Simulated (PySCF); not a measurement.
First hyperpolarisability: SMILES CCCc1ccccc1N, C$_{9}$H$_{13}$N

Geometry:
```tsv
atom	x (Å)	y (Å)	z (Å)
C1	-3.304	-0.099	-0.047
C2	-1.832	-0.221	0.309
C3	-0.909	-0.109	-0.907
C4	0.554	-0.183	-0.564
C5	1.282	-1.353	-0.789
C6	2.626	-1.469	-0.439
C7	3.263	-0.380	0.153
C8	2.564	0.799	0.383
C9	1.209	0.917	0.036
N10	0.516	2.083	0.320
H11	-3.945	-0.192	0.843
H12	-3.525	0.875	-0.514
H13	-3.611	-0.880	-0.761
H14	-1.639	-1.188	0.803
H15	-1.553	0.551	1.046
H16	-1.152	-0.912	-1.622
H17	-1.132	0.832	-1.446
H18	0.770	-2.199	-1.256
H19	3.168	-2.397	-0.629
H20	4.317	-0.444	0.435
H21	3.069	1.652	0.846
H22	-0.290	2.273	-0.261
H23	1.089	2.903	0.471
```

The calculation used PySCF, quadratic response CAM-B3LYP/def2-SVPD first hyperpolarisability, Taylor convention, gas phase. Geometry: PBE0-D3(BJ)/def2-SVP.

(1) Give β for the processes computed.

(2) Which lowest excitations, dipole and polarisabilities go with it?

Answers

(1) In 10⁻³⁰ esu, Taylor convention; the vector part is βᵢ = ⅓ Σⱼ (βᵢⱼⱼ + βⱼᵢⱼ + βⱼⱼᵢ); β∥ is 3/5 of the vector part along the dipole, the dipole points from − to +:
| process | λ (nm) | β vector norm | β∥ | β HRS | depolarisation ratio |
| --- | --- | --- | --- | --- | --- |
| static β(0;0,0) | ∞ | 1.90 | 0.90 | 0.81 | 4.62 |
| second harmonic β(−2ω;ω,ω) | 1907 | 2.03 | 0.96 | 0.86 | 4.77 |
| Pockels β(−ω;ω,0) | 1907 | 1.94 | 0.92 | – | – |
| second harmonic β(−2ω;ω,ω) | 1064 | 2.37 | 1.12 | 0.98 | 5.15 |
| Pockels β(−ω;ω,0) | 1064 | 2.04 | 0.96 | – | – |

(2) S1 4.91 eV (f = 0.055); S2 5.59 eV (f = 0.006); S3 5.61 eV (f = 0.094); dipole 1.55 D; isotropic α 115.7 au static, 116.1 au at 1907 nm, 117.0 au at 1064 nm, 117.4 au at 953.5 nm, 121.5 au at 532 nm.

The PySCF run behind this (23 atoms in its input) took 2 min on one thread of Arm Neoverse V1, with a peak memory of 1.4 GiB. The host was shared, so the time is rough.
